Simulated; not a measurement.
Cost and result up the ladder for the cluster BC₄ (5 atoms). Charge 0, multiplicity 2. Geometry: r2SCAN-D4/def2-SVP.

```csv
atom,x (Å),y (Å),z (Å)
B1,0.104,-1.078,-0.246
C2,-1.274,-0.631,0.294
C3,0.790,0.261,-0.755
C4,0.823,1.068,0.307
C5,-0.444,0.379,0.400
```

The program on 4 threads of Intel Xeon Platinum 8259CL on a shared host. Times are rough, and most runs start from the orbitals of an earlier one. PBE0-D4/def2-TZVP serves as the yardstick here, not as an exact answer. Binding counts from free atoms at the same level (B doublet, C triplet; other spins of the atoms weren't run), without zero-point energy or a counterpoise term.

LC-ωPBE has ω = 0.4 bohr⁻¹. Correlated methods freeze 5 core orbitals. Another isomer (doublet) lies 1.23 eV lower at PBE0-D4/def2-TZVP; other spin states weren't run for this one.

Correlated methods converge slowly with the basis.

```csv
level,functions,binding energy per atom (eV),difference from PBE0-D4/def2-TZVP (eV),remarks
BHLYP-D4/def2-TZVP,155,4.35,-0.55,spin-contaminated (⟨S²⟩ 0.83)
r2SCAN-D4/def2-TZVP,155,4.88,-0.02,–
CCSD(T)/def2-TZVPP,155,4.51,-0.40,"large T1 (0.056), spin-contaminated (⟨S²⟩ 1.17)"
PBE0-D4/def2-TZVP,155,4.91,0.00,–
LC-ωPBE/def2-TZVP,155,4.73,-0.17,spin-contaminated (⟨S²⟩ 0.86)
PBE-D4/def2-TZVP (with forces),155,5.19,0.28,–
```

Q: Estimate how long each takes.

A: PBE-D4/def2-TZVP (with forces) 1.8 s; PBE0-D4/def2-TZVP 2 s; r2SCAN-D4/def2-TZVP 2.9 s; LC-ωPBE/def2-TZVP 3.8 s; BHLYP-D4/def2-TZVP 4 s; CCSD(T)/def2-TZVPP 31 s. On shared hardware such times vary by a factor of up to 3.
